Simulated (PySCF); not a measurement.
C2H5FSe. Atoms are numbered in the order given.

```xyz
9

Se     0.0942     0.2477     0.7058
F      1.3150     0.8278    -0.4471
C     -0.5737    -1.1554    -0.4454
C     -1.1208    -0.6447    -1.7624
H     -1.3459    -1.6483     0.1713
H      0.2411    -1.8811    -0.5878
H     -0.3451    -0.0837    -2.3028
H     -1.9793     0.0249    -1.6069
H     -1.4421    -1.4846    -2.3987
```

Geometry optimised at PBE0-D3(BJ)/def2-SVP. This is a generated structure with no PubChem entry under its InChIKey; it may be hypothetical. The values are those of a single conformer.

Calculation: PBE/def2-TZVP run with PySCF.

ESP charges are fitted to the potential on shells at 1.4 to 2.0 van der Waals radii. Atomic charges (e):

```tsv
atom	ESP fit	Löwdin	Mulliken	IAO	meta-Löwdin
Se1	0.01	0.40	0.25	0.49	0.45
F2	-0.16	-0.20	-0.30	-0.46	-0.44
C3	-0.09	-0.50	-0.26	-0.38	-0.29
C4	-0.20	-0.35	-0.32	-0.43	-0.35
H5	0.14	0.14	0.12	0.16	0.13
H6	0.08	0.13	0.14	0.16	0.13
H7	0.10	0.13	0.14	0.16	0.13
H8	0.06	0.12	0.12	0.15	0.12
H9	0.07	0.13	0.12	0.15	0.12
```

Q: Give the Mayer and Wiberg (Löwdin basis) orders of the bonds. (An estimate is asked for; the answer gives what the named calculation found.)

A: 
```tsv
bond	Mayer	Wiberg
Se1–F2	0.91	1.47
Se1–C3	1.10	1.48
C3–C4	1.00	1.36
C3–H5	0.93	0.86
C3–H6	0.95	0.87
C4–H7	0.96	0.90
C4–H8	0.96	0.90
C4–H9	0.95	0.89
```
